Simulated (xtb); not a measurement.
C₆H₁₇SSi₂, doublet, at a GFN2-xTB geometry, atoms displaced at random by about 0.06 Å a coordinate; xtb 6.7.1 with GFN2-xTB.

Starting point, a job that works:

The xtb input:
```
$ xtb mol.xyz --gfn 2 --chrg 0 --uhf 1 --ohess --json

# file mol.xyz
26

C     -2.95579413    -0.80757032    -0.78719460
Si    -1.87433772    -0.08143435     0.29969262
C     -2.45367151     1.64762295     1.11175009
C     -1.17119529    -1.09269031     1.76072205
S     -0.19388769     0.69456603    -1.06721288
Si     1.78534452    -0.07702849    -0.27352809
C      2.06586143     0.79722008     1.29962693
C      2.94929678     0.59356948    -1.70655305
C      1.82348303    -2.03028399     0.01626290
H     -3.51142876    -0.50706593    -1.66733374
H     -3.06337687    -2.05813267    -0.87739972
H     -2.72737499     2.30969051     0.19296565
H     -3.39596767     1.46972560     1.57335404
H     -1.84607916     1.94584470     1.57495314
H     -0.52275596    -0.70822323     2.33498907
H     -0.89967792    -2.13253431     1.33620242
H     -2.16820114    -1.38103904     2.50053082
H      1.41658547     0.61748482     2.16287552
H      3.31466409     0.63778612     1.72829411
H      2.05691252     1.96034186     1.16449977
H      2.71755584    -0.02559203    -2.52628400
H      2.87930221     1.53730225    -1.92497267
H      4.08277046     0.31782829    -1.27477818
H      1.34150570    -2.47539861    -0.83690291
H      2.79561055    -2.27687049    -0.10940294
H      1.34936631    -2.31177234     1.00019030
```

It converges to -28.15270 Eh. The Hessian at the optimised geometry still shows one imaginary mode, so this structure is not a confirmed minimum.

Edit:
```diff
-$ xtb mol.xyz --gfn 2 --chrg 0 --uhf 1 --ohess --json
+$ xtb mol.xyz --gfn 3 --chrg 0 --uhf 1 --ohess --json
```

**Question.** What happens when this is run?

**Answer.** --gfn 3 names no method. The program accepts it and gives the same energy as the correct input, -28.15270 Eh, so here the slip does no harm.

Edit:
```diff
-$ xtb mol.xyz --gfn 2 --chrg 0 --uhf 1 --ohess --json
+$ xtb mol.xyz --gfn 2 --chrg 0 --uhf 1 --ohess --solvent --json
```

**Question.** What does the program do after this edit?

**Answer.** An option is misspelt. The program ignores the option; the run is otherwise unchanged.

Edit:
```diff
-$ xtb mol.xyz --gfn 2 --chrg 0 --uhf 1 --ohess --json
+$ xtb mol.xyz --gfn 2 --chrg 0 --uhf 1 --hess --json
```

**Question.** Predict the outcome of the edited job.

**Answer.** --hess was run on a geometry that wasn't optimised. The run ends without an error, but with the wrong result: -27.94254 Eh against -28.15270 Eh for the correct input (131.9 kcal/mol). Signs: gap 4.10 eV in place of 4.40 eV; gradient norm 0.733 Eh/bohr in place of 0.001 Eh/bohr; 10 imaginary modes in place of one.
